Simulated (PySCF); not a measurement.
Al2(mu-H)2(H)4 (Al₂H₆), SMILES [AlH3].[AlH3] (of the two monomers; the molecule is their bridged dimer), neutral, multiplicity 1.

Geometry optimised at PBE0-D3(BJ)/def2-TZVP. The isomer is the one that the SMILES or the coordinates give; other isomers of the formula were not compared.

Computed with PBE/def2-TZVPD run with PySCF.

Symmetry labels are those of the subgroup D2h that the program uses (full group D2h).

Computed valence orbital energies around the gap with their symmetry:
| orbital | symmetry | energy (eV) |
|---|---|---|
| HOMO−7 | B2u | -68.95 |
| HOMO−6 | B3g | -68.95 |
| HOMO−5 | Ag | -12.75 |
| HOMO−4 | B1u | -9.56 |
| HOMO−3 | B3u | -8.68 |
| HOMO−2 | Ag | -8.01 |
| HOMO−1 | B2u | -7.74 |
| HOMO | B3g | -7.35 |
| LUMO | B2g | -1.90 |
| LUMO+1 | Ag | -0.70 |
| LUMO+2 | B1u | -0.64 |
| LUMO+3 | B2u | -0.53 |
